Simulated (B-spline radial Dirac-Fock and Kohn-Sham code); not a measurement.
# Photoemission from Lv at 8250 eV, detector at θ = 54.7°, φ = 0°

System: atomic livermorium, [Rn] 5f14 6d10 7s2 7p4 (predicted ground configuration). Model: Dirac-Hartree-Slater photoionisation with a Latter tail; cross sections with all multipoles, angular parameters from the dipole term and its interference with E2. Program: a radial atomic solver. Thresholds are orbital energies of the model. For linearly polarised light dσ/dΩ = σ/(4π) [1 + β P₂(cos θ) + (δ + γ cos²θ) sin θ cos φ], with θ from the polarisation vector and φ the angle between the beam and the projection of the electron momentum on the plane normal to the polarisation. The dipole factor is 1 + βP₂ and the non-dipole term is the rest of the bracket. Open shells are filled statistically over j.

The run's input, task.json:

```json
{"items": [{
  "Z": 116,
  "q": 0,
  "cfg": [[1, 0, 2], [2, 0, 2], [2, 1, 6], [3, 0, 2], [3, 1, 6], [3, 2, 10], [4, 0, 2], [4, 1, 6], [4, 2, 10], [4, 3, 14], [5, 0, 2], [5, 1, 6], [5, 2, 10], [5, 3, 14], [6, 0, 2], [6, 1, 6], [6, 2, 10], [7, 0, 2], [7, 1, 4]],
  "A": 293,
  "rrms": 6.1226,
  "do": "xps",
  "hv": [56.8, 66.1, 75.2, 80, 81.1, 82.8, 92.8, 100, 119.0, 150, 215.0, 257.0, 316.0, 440.0, 503.0, 532.0, 800, 1650.0, 1780.0, 1910.0, 2220.0, 2260.0, 2400.0, 4000, 5390.0, 5414.7, 8140.0, 8250.0, 9251.7, 15000]
}]}
```

Launch: `python xray2_run.py task.json out`

```
subshell  threshold (eV)  σ (kb)     β      γ       δ  dipole factor  non-dipole term  dσ/dΩ (kb/sr)
   3p3/2          8162.5    35.8  0.00  -0.15   0.313          1.000           +0.215           3.46
   3d3/2          7357.6    58.3  0.51  -0.42  -0.079          1.000           -0.179           3.81
   3d5/2          6823.8    74.0  0.96  -0.47  -0.022          1.001           -0.145           5.04
      4s          3491.4    2.70  0.91   1.39  -0.005          1.001           +0.375          0.296
   4p1/2          3244.7    3.02  1.49   0.75  -0.065          1.001           +0.150          0.277
   4p3/2          2296.0    10.8  1.39   0.01  -0.003          1.001           +0.002          0.864
   4d3/2          1899.3    11.7  1.28   0.09   0.082          1.001           +0.093           1.02
   4d5/2          1751.9    15.0  1.39   0.33   0.061          1.001           +0.139           1.36
   4f5/2          1231.8    5.68  1.07   1.07   0.234          1.001           +0.483          0.671
   4f7/2          1187.6    6.69  1.02   1.14   0.238          1.001           +0.505          0.802
      5s           953.0   0.949  1.04   1.07  -0.014          1.001           +0.281         0.0968
   5p1/2           838.1    1.06  1.64   0.35  -0.056          1.001           +0.050         0.0891
   5p3/2           557.7    3.23  1.49  -0.02   0.003          1.001           -0.002          0.257
   5d3/2           386.5    2.97  1.37   0.22   0.084          1.001           +0.128          0.267
   5d5/2           347.6    3.76  1.42   0.46   0.061          1.001           +0.175          0.352
   5f5/2           142.0    1.21  1.08   1.12   0.223          1.001           +0.488          0.143
   5f7/2           133.0    1.41  1.01   1.19   0.227          1.001           +0.510          0.170
      6s           198.6   0.262  1.08   0.99  -0.016          1.001           +0.256         0.0262
   6p1/2           154.0   0.273  1.67   0.28  -0.052          1.001           +0.034         0.0225
   6p3/2           88.55   0.714  1.51  -0.02   0.004          1.001           -0.001         0.0568
   6d3/2           34.56   0.472  1.39   0.25   0.083          1.001           +0.135         0.0427
   6d5/2           28.50   0.565  1.43   0.49   0.060          1.001           +0.182         0.0532
      7s           24.31  0.0451  1.08   0.97  -0.016          1.001           +0.251        0.00449
   7p1/2           13.20  0.0242  1.68   0.27  -0.051          1.001           +0.031        0.00199
   7p3/2            5.92  0.0409  1.51  -0.02   0.005          1.001           -0.001        0.00326
```

Values without a named source are computed, but for edge energies of neutral atoms, which are taken from tables.
